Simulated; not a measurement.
Tm III, configuration [Kr] 4d10 4f13 5s1.75 5p6 6p0.25 (fractional occupations, a model configuration).

Calculated with a radial shooting solver on a logarithmic mesh with Libxc functionals: scalar-relativistic Kohn-Sham, LDA (Slater exchange, Perdew-Wang correlation), spin-polarised, spherical densities, finite nucleus; open shells are filled with parallel spins first (spin-orbit coupling, left out, can overturn this in heavy ions); Fermi nuclear charge, rms radius 5.2256 fm.

Energy parts (eV):
part                      energy
total                 -368886.95
kinetic                400763.62
electron-nucleus      -905713.19
Hartree                143580.22
exchange-correlation    -7517.60

Orbitals (lengths in bohr, moments of r in powers of bohr):
orbital  occ.  eigenvalue (eV)   <1/r>      <r^2>      <r>       <r^4>
1s up       1        -59239.52   79.00  0.0005493  0.02003   8.099e-07
1s down     1        -59239.48   79.00  0.0005493  0.02003   8.099e-07
2s up       1        -10010.07   18.41   0.008527  0.08494   0.0001252
2s down     1        -10010.02   18.41   0.008527  0.08494   0.0001252
2p up       3        -8845.561   16.96   0.006949  0.07543  0.00009549
2p down     3        -8845.523   16.96   0.006949  0.07543  0.00009549
3s up       1        -2262.047   6.793    0.05592   0.2212    0.004712
3s down     1        -2261.575   6.793    0.05591   0.2212    0.004710
3p up       3        -1909.281   6.338    0.05633   0.2205    0.004983
3p down     3        -1908.810   6.339    0.05632   0.2204    0.004980
3d up       5        -1472.348   6.008    0.04691   0.1999    0.003894
3d down     5        -1471.976   6.009    0.04689   0.1999    0.003891
4s up       1        -458.6369   2.873     0.2804   0.4982      0.1145
4s down     1        -457.7063   2.873     0.2804   0.4982      0.1145
4p up       3        -342.6438   2.625     0.3185   0.5289      0.1521
4p down     3        -341.7240   2.625     0.3185   0.5289      0.1522
4d up       5        -188.4609   2.318     0.3803   0.5721      0.2371
4d down     5        -187.5493   2.318     0.3805   0.5722      0.2373
4f up       7         -20.2731   1.701     0.8430   0.7895       2.274
4f down     6         -19.4238   1.695     0.8592   0.7951       2.401
5s up       1         -70.4981   1.084      1.687    1.224       4.259
5s down  0.75         -69.8714   1.081      1.695    1.227       4.303
5p up       3         -43.7073  0.8992      2.394    1.451       8.994
5p down     3         -43.2107  0.8957      2.411    1.456       9.116
5d up       0         -14.9941  0.5453      6.529    2.354       76.78
5d down     0         -14.6826  0.5442      6.528    2.355       76.73
5f up       0          -4.5976  0.1820      47.47    6.496        3440
5f down     0          -4.4114  0.1751      51.32    6.753        4018
6s up       0         -16.2208  0.3925      11.64    3.224       198.3
6s down     0         -15.8828  0.3939      11.62    3.220       198.6
6p up    0.25         -11.4136  0.3134      18.11    4.022       477.5
6p down     0         -11.0525  0.3123      18.39    4.048       496.2
7p up       0          -5.2070  0.1673      69.73    7.886        6740
7p down     0          -5.1130  0.1650      71.74    7.999        7130

The highest occupied level is 6p up at -11.414 eV. The configuration is held as typed, so some empty levels lie below it. The electron density at the nucleus is 9.981e+05 e/bohr^3 (large components only). Summed over all electrons, <r^2> = 40.21 bohr^2, which gives a Langevin (diamagnetic) susceptibility term of -31.8 x 10^-6 cm^3/mol.

Cost: the run behind this took 0.63 s on one thread (processor not recorded).
